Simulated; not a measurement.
Geometry optimisation, DFT PBE-D3(BJ), scalar-relativistic, plane waves, PAW.

The input (input.yaml):

```yaml
accuracy: low
crystal:
  lattice:
    - [7.74, 0.0, 0.0]
    - [-3.87, 6.703037, 0.0]
    - [0.0, 0.0, 13.9]
  atoms:
    - { symbol: Sn, position: [0.0, 0.0, 0.176259] }
    - { symbol: Se, position: [0.3333333, 0.1666667, 0.2805755] }
    - { symbol: Se, position: [0.1666667, 0.3333333, 0.0719424] }
    - { symbol: Sn, position: [0.0, 0.5, 0.176259] }
    - { symbol: Se, position: [0.3333333, 0.6666667, 0.2805755] }
    - { symbol: Se, position: [0.1666667, 0.8333333, 0.0719424] }
    - { symbol: Sn, position: [0.5, 0.0, 0.176259] }
    - { symbol: Se, position: [0.8333333, 0.1666667, 0.2805755] }
    - { symbol: Se, position: [0.6666667, 0.3333333, 0.0719424] }
    - { symbol: Sn, position: [0.5, 0.5, 0.176259] }
    - { symbol: Se, position: [0.8333333, 0.6666667, 0.2805755] }
    - { symbol: Se, position: [0.6666667, 0.8333333, 0.0719424] }
    - { symbol: "N", position: [0.0784616, 0.673065, 0.4503597] }
    - { symbol: "N", position: [-0.0894836, 0.5587366, 0.457554] }
basis:
  ecutwfc: 420.0
kpoints:
  mp_grid: { grid: [2, 2, 1] }
hamiltonian:
  xc: pbe
  dispersion: d3bj
scf:
  occupations: { method: fermi_dirac, width: 0.05 }
  lower_state_search: "off"
relax:
  f_tol: 0.08
  max_steps: 25
  adjacent_minimum: "off"
```

Command:

```bash
$ dft run input.yaml --threads 2 --pin off --max-ram 5120MiB --backend cpu --events-out ev --progress --plain --runs-dir out
```

Where does it end, and by what steps?

It converged. The threshold is loose, so the end isn't yet a minimum. The force dipped under the threshold on the way, but the program's further checks kept it going. Limits of this set-up: slab without dipole correction, low accuracy level. After 11 steps the energy has fallen by 1.173 eV; N13 moved furthest, 1.05 Å.

```json
{"step": "0", "energy less start (eV)": "0.0000", "largest force component (eV/Å)": "4.538", "accepted": "yes"}
{"step": "1", "energy less start (eV)": "-0.8516", "largest force component (eV/Å)": "0.480", "accepted": "yes"}
{"step": "2", "energy less start (eV)": "-1.0394", "largest force component (eV/Å)": "0.800", "accepted": "yes"}
{"step": "3", "energy less start (eV)": "-1.1206", "largest force component (eV/Å)": "0.368", "accepted": "yes"}
{"step": "4", "energy less start (eV)": "-1.1587", "largest force component (eV/Å)": "0.097", "accepted": "yes"}
{"step": "5", "energy less start (eV)": "-1.1696", "largest force component (eV/Å)": "0.023", "accepted": "yes"}
{"step": "6", "energy less start (eV)": "-1.1712", "largest force component (eV/Å)": "0.287", "accepted": "yes"}
{"step": "7", "energy less start (eV)": "-1.1721", "largest force component (eV/Å)": "0.130", "accepted": "yes"}
{"step": "8", "energy less start (eV)": "-1.1725", "largest force component (eV/Å)": "0.011", "accepted": "yes"}
{"step": "9", "energy less start (eV)": "-1.1717", "largest force component (eV/Å)": "0.489", "accepted": "no"}
{"step": "10", "energy less start (eV)": "-1.1728", "largest force component (eV/Å)": "0.022", "accepted": "yes"}
{"step": "11", "energy less start (eV)": "-1.1734", "largest force component (eV/Å)": "0.058", "accepted": "yes"}
```

```xyz
14
Lattice="7.7400 0.0000 0.0000 -3.8700 6.7030 0.0000 0.0000 0.0000 13.9000" Properties=species:S:1:pos:R:3
Sn -0.069 0.046 2.305
Se 1.866 1.161 3.888
Se -0.069 2.278 0.721
Sn -2.003 3.396 2.306
Se -0.065 4.514 3.885
Se -2.004 5.629 0.724
Sn 3.802 0.045 2.305
Se 5.737 1.164 3.888
Se 3.802 2.279 0.723
Sn 1.865 3.394 2.302
Se 3.797 4.514 3.883
Se 1.866 5.632 0.723
N -1.690 4.303 7.245
N -2.338 3.418 7.123
```

Whether the end is a true minimum wasn't checked by a vibrational analysis.

The run took 91 s on 2 threads of Intel(R) Xeon(R) Platinum 8259CL CPU @ 2.50GHz (Skylake/Cascade Lake), with other jobs on the host, peak memory 1.4 GiB.
